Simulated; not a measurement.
The numbers below are computed, except where a source is named.
Question: Coulomb parameter of the 5d shell of the platinum ion Pt3+ in the model configuration [Xe] 4f14 5d6 6s1, as a second difference U = [E(n + 0.25) + E(n - 0.25) - 2 E(n)] / (0.25)^2 with all orbitals relaxed. "Bare": the charge of the atom changes with n. "Screened": the 6s shell takes up the change at fixed total charge, which measures U(5d,5d) + U(6s,6s) - 2 U(5d,6s). Code: a radial shooting solver on a logarithmic mesh with Libxc functionals. Model: scalar-relativistic Kohn-Sham, PBE, spin-unpolarised, spherical densities, finite nucleus; Fermi nuclear charge, rms radius 5.427 fm. Estimate both.

Answer: U(bare) = 13.696 eV, U(screened by 6s) = 1.350 eV, against the Slater integral F0(5d,5d) = 16.869 eV with frozen orbitals.

Timing: 5 timed runs behind this took 0.15 s of wall time each, on one thread (processor not recorded).
